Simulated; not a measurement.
The structure below was handed to an optimiser as a first guess. CH6, start shape: pentagonal pyramidal.

```xyz
7

C      0.0000     0.0000    -0.0463
H      0.0000     0.0000     1.0186
H      1.0545     0.0000    -0.1945
H      0.3259     1.0029    -0.1945
H     -0.8531     0.6198    -0.1945
H     -0.8531    -0.6198    -0.1945
H      0.3259    -1.0029    -0.1945
```
Charge 0, spin multiplicity 1.

Level of theory: frozen-core CCSD(T)/def2-TZVP, restricted.

After 43 energy evaluations the energy has fallen by 1388.8 kJ/mol and it ends as a complex of CH4 + H2 (closest contact H4···H7 3.1 Å), SMILES C.[H][H]. Against the intended bonding: No longer counted as bonds: C1–H3 (1.06 → 4.04 Å), C1–H4 (1.06 → 3.30 Å). Newly counted as bonds: H3–H4 (1.24 → 0.74 Å). The end point (C3v): minimum of the loosely bound pieces.

Final geometry:
```xyz
7

C     -0.8518    -0.5880     0.1601
H     -0.4197    -0.3019     1.1204
H      2.4312     1.6803    -0.4587
H      1.8295     1.2606    -0.3423
H     -1.1454     0.3084    -0.3888
H     -1.7295    -1.2141     0.3289
H     -0.1143    -1.1453    -0.4199
```

Distances between the pieces and their soft modes are only loosely converged. Bonds are judged by distance (1.2 times the sum of covalent radii, 1.32 for bridging hydrogen, 1.5 where pieces are held stiffly; atoms across a flat four-ring of two O, N, S or halogen bridges, and doubly bridged s-block atoms, are not joined).
